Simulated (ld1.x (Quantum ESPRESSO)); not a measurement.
LDA (PZ) TM dataset for Eu, scalar-relativistic all-electron reference.

- Element: europium
- Generator: ld1.x (Quantum ESPRESSO) 7.5
- Type: norm-conserving Troullier–Martins (Kleinman–Bylander form)
- Functional: LDA (PZ)
- Relativity: scalar-relativistic
- Frozen core: [Kr] 4d10
- Valence charge: 17
- Reference configuration: 4f6 5s2 5p6 5d1 6s2 6p0
- Partial waves: 5s (bound): rc 1.35 bohr; 5p (bound): rc 2.10 bohr; 5d (bound): rc 2.55 bohr; 4f (bound): rc 1.00 bohr
- Local potential: all-electron potential smoothed inside 2.00 bohr (lloc = -2)
- Core correction: none

Occupied shells without a wave of their own: 6s. They enter only through the test configuration that unscreens the potential.

All-electron outer shells of the reference configuration (LDA (PZ), scalar-relativistic, ld1.x):

```
shell  level (eV)  outermost node (bohr)  outermost maximum (bohr)
   4p     -264.77                   0.30                      0.55
   4d     -141.45                   0.27                      0.57
   5s      -48.35                   0.67                      1.21
   5p      -26.73                   0.72                      1.38
   4f       -8.57                      –                      0.58
   6s       -4.21                   1.63                      3.38
   5d       -2.79                   0.81                      2.00
   6p       -1.40                   1.96                      4.63
```

(1) Does the generator finish with these settings?

Results:

(1) No. ld1.x (Quantum ESPRESSO) 7.5 stopped with "run_pseudo: Errors in PS-KS equation": the pseudo-atom solver did not find the valence states with the expected number of nodes, which is the usual sign of a ghost state. Before that it printed "Warning: n=2, l=0 expected 1 nodes, found 2".

The run behind this lasted 0.82 s of wall time on one thread (processor not recorded).
